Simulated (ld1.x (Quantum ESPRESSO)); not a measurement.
## Scattering properties, PAW potential for nickel

| Property | Result |
| --- | --- |
| Element | nickel (Ni) |
| Generator | ld1.x (Quantum ESPRESSO) 7.5 |
| Type | PAW |
| Functional | BLYP |
| Relativity | non-relativistic |
| Frozen core | [Ar] |
| Valence charge | 10 |
| Reference configuration | 3d8 4s1.5 4p0.5 |
| Partial waves | 4s (bound): rcut 1.55, rcutus 2.15 bohr; 4s channel at 3.45 Ry: rcut 1.55, rcutus 2.15 bohr; 4p (bound): rcut 1.95, rcutus 2.15 bohr; 4p channel at 0.2 Ry: rcut 1.95, rcutus 2.15 bohr; 3d (bound): rcut 1.10, rcutus 1.30 bohr; 3d channel at 0.1 Ry: rcut 1.10, rcutus 1.30 bohr |
| Local potential | all-electron potential smoothed inside 1.20 bohr (lloc = -1) |
| Core correction | a·sin(br)/r model core inside 1.05 bohr |
| Augmentation charge | PSQ, inside the norm-conserving radii |

The phase is arctan(r·u′/u) with u = r·R(r), unwrapped; energies in Ry, scanned from -3 to 5 Ry. A pole is an energy at which the radial function vanishes at the test radius. The pseudo phase is shifted by a multiple of π to meet the all-electron one at the reference energy, and phase errors are pseudo minus all-electron; the curves can meet again beyond the range given. Levels narrower than the energy grid can be missing from the lists of poles. n/a: not evaluated, since a narrow level or a reset projector energy made the automatic matching unsafe.

```json
{"channel": "s", "radius (bohr)": "2.34", "reference energy (Ry)": "-0.45", "poles, all-electron": "2.05", "poles, pseudo": "2.05", "unbroken range about the reference energy with phases within 0.05 rad": "n/a", "phase error 1 Ry above the reference energy (rad)": "n/a"}
{"channel": "p", "radius (bohr)": "2.34", "reference energy (Ry)": "-0.12", "poles, all-electron": "3.17", "poles, pseudo": "3.34", "unbroken range about the reference energy with phases within 0.05 rad": "below 1.2", "phase error 1 Ry above the reference energy (rad)": "-0.003"}
{"channel": "d", "radius (bohr)": "2.34", "reference energy (Ry)": "-0.74", "poles, all-electron": "-0.60", "poles, pseudo": "-0.60", "unbroken range about the reference energy with phases within 0.05 rad": "the whole range", "phase error 1 Ry above the reference energy (rad)": "+0.000"}
```

Note: ghost state, extra bound levels that the all-electron valence spectrum of the same l lacks: s at -40.3 eV. A true bound ghost makes a file unfit for plane-wave use.

Phases in the p channel:

```csv
E (Ry),all-electron,pseudo
-3.00,1.305,1.302
-2.76,1.291,1.289
-2.52,1.276,1.274
-2.28,1.258,1.257
-2.04,1.237,1.236
-1.80,1.212,1.211
-1.56,1.181,1.181
-1.32,1.143,1.143
-1.08,1.094,1.093
-0.84,1.028,1.028
-0.60,0.936,0.936
-0.36,0.802,0.802
-0.12,0.595,0.595
0.12,0.275,0.275
0.36,-0.160,-0.160
0.60,-0.587,-0.587
0.84,-0.895,-0.897
1.08,-1.094,-1.103
1.32,-1.224,-1.164
1.56,-1.314,-1.300
1.80,-1.380,-1.369
2.04,-1.430,-1.420
2.28,-1.470,-1.460
2.52,-1.502,-1.492
2.76,-1.530,-1.519
3.00,-1.555,-1.542
3.24,-1.577,-1.563
3.48,-1.597,-1.582
3.72,-1.615,-1.599
3.96,-1.634,-1.615
4.20,-1.652,-1.631
4.44,-1.670,-1.646
4.68,-1.689,-1.661
4.92,-1.709,-1.676
```

Run time: the run behind this needed 2.4 s on one thread (processor not recorded).
